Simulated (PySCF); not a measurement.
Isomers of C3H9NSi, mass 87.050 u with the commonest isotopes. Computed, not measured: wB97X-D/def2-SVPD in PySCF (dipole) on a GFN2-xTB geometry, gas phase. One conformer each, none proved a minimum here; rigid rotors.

Problem. Order these by out-of-plane moment Σ m c² = (Ia + Ib − Ic)/2, smallest first.
A. `[NH2:1][SiH:2]1[CH2:3][CH2:4][CH2:5]1` with H–N1–Si2–C3 177° and -43°, N1–Si2–C3–C4 130°, Si2–C3–C4–C5 -11°, C3–C4–C5–Si2 11°, N1–Si2–C5–C4 -120°
B. `[CH2:1]=[N:2][SiH2:3][CH2:4][CH3:5]` with C1–N2–Si3–C4 120°, N2–Si3–C4–C5 61°
C. `[CH2:1]=[CH:2][CH2:3][NH:4][SiH3:5]` with C1–C2–C3–N4 -127°, C2–C3–N4–Si5 -150°
D. `[CH2:1]=[CH:2][CH2:3][SiH2:4][NH2:5]` with C1–C2–C3–Si4 103°, C2–C3–Si4–N5 62°, C3–Si4–N5–H 176° and -46°
E. `[CH3:1][CH2:2]/[CH:3]=[N:4]\[SiH3:5]` with C1–C2–C3–N4 126°
F. `[CH3:1][NH:2][SiH:3]1[CH2:4][CH2:5]1` with C1–N2–Si3–C4 95°

Solution. C (10.61 u·Å²), E (13.90 u·Å²), B (15.76 u·Å²), A (18.95 u·Å²), D (20.44 u·Å²), F (22.05 u·Å²).

Problem. Order these by radius of gyration √(Σ m r²/M), smallest first.
A. `[CH2:1]=[CH:2][CH2:3][SiH2:4][NH2:5]` with C1–C2–C3–Si4 103°, C2–C3–Si4–N5 62°, C3–Si4–N5–H 176° and -46°
B. `[CH2:1]=[CH:2][CH2:3][NH:4][SiH3:5]` with C1–C2–C3–N4 -127°, C2–C3–N4–Si5 -150°
C. `[NH2:1][SiH:2]1[CH2:3][CH2:4][CH2:5]1` with H–N1–Si2–C3 177° and -43°, N1–Si2–C3–C4 130°, Si2–C3–C4–C5 -11°, C3–C4–C5–Si2 11°, N1–Si2–C5–C4 -120°
D. `[CH3:1][NH:2][SiH:3]1[CH2:4][CH2:5]1` with C1–N2–Si3–C4 95°
E. `[CH2:1]=[N:2][SiH2:3][CH2:4][CH3:5]` with C1–N2–Si3–C4 120°, N2–Si3–C4–C5 61°
F. `[CH3:1][CH2:2]/[CH:3]=[N:4]\[SiH3:5]` with C1–C2–C3–N4 126°

Solution. C (1.587 Å), D (1.702 Å), E (1.782 Å), A (1.809 Å), F (1.917 Å), B (2.035 Å).

Problem. Order these by rotational constant B, largest first.
A. `[CH2:1]=[CH:2][CH2:3][NH:4][SiH3:5]` with C1–C2–C3–N4 -127°, C2–C3–N4–Si5 -150°
B. `[CH2:1]=[CH:2][CH2:3][SiH2:4][NH2:5]` with C1–C2–C3–Si4 103°, C2–C3–Si4–N5 62°, C3–Si4–N5–H 176° and -46°
C. `[NH2:1][SiH:2]1[CH2:3][CH2:4][CH2:5]1` with H–N1–Si2–C3 177° and -43°, N1–Si2–C3–C4 130°, Si2–C3–C4–C5 -11°, C3–C4–C5–Si2 11°, N1–Si2–C5–C4 -120°
D. `[CH3:1][CH2:2]/[CH:3]=[N:4]\[SiH3:5]` with C1–C2–C3–N4 126°
E. `[CH2:1]=[N:2][SiH2:3][CH2:4][CH3:5]` with C1–N2–Si3–C4 120°, N2–Si3–C4–C5 61°

Solution. C (2941 MHz), E (2292 MHz), B (2099 MHz), D (1772 MHz), A (1461 MHz).

```json
{"SMILES": "N[SiH]1CCC1", "point group": "C1", "Ia (u·Å²)": "66.34", "Ib (u·Å²)": "171.86", "Ic (u·Å²)": "200.29", "κ": "-0.84", "μa (D)": "0.54", "μb (D)": "0.65", "μc (D)": "0.82"}
{"SMILES": "C=N[SiH2]CC", "point group": "C1", "Ia (u·Å²)": "71.68", "Ib (u·Å²)": "220.51", "Ic (u·Å²)": "260.67", "κ": "-0.86", "μa (D)": "0.71", "μb (D)": "0.12", "μc (D)": "1.00"}
{"SMILES": "C=CC[SiH2]N", "point group": "C1", "Ia (u·Å²)": "64.59", "Ib (u·Å²)": "240.73", "Ic (u·Å²)": "264.45", "κ": "-0.94", "μa (D)": "0.27", "μb (D)": "0.73", "μc (D)": "0.29"}
{"SMILES": "C=CCN[SiH3]", "point group": "C1", "Ia (u·Å²)": "25.24", "Ib (u·Å²)": "345.83", "Ic (u·Å²)": "349.85", "κ": "-1.00", "μa (D)": "0.58", "μb (D)": "0.09", "μc (D)": "0.54"}
{"SMILES": "CC/C=N\\[SiH3]", "point group": "C1", "Ia (u·Å²)": "48.57", "Ib (u·Å²)": "285.12", "Ic (u·Å²)": "305.88", "κ": "-0.97", "μa (D)": "2.02", "μb (D)": "0.83", "μc (D)": "0.54"}
{"SMILES": "CN[SiH]1CC1", "point group": "C1", "Ia (u·Å²)": "52.01", "Ib (u·Å²)": "222.19", "Ic (u·Å²)": "230.10", "κ": "-0.98", "μa (D)": "1.30", "μb (D)": "0.51", "μc (D)": "0.08"}
```

Run times: 6 timed runs behind this (TDDFT wB97X-D/def2-SVPD; inputs of 14 atoms) took 22 to 77 s of wall time each (median 42 s), on one thread of various Arm Neoverse and Intel Xeon processors (where recorded). Some hosts were shared, so the times are rough.
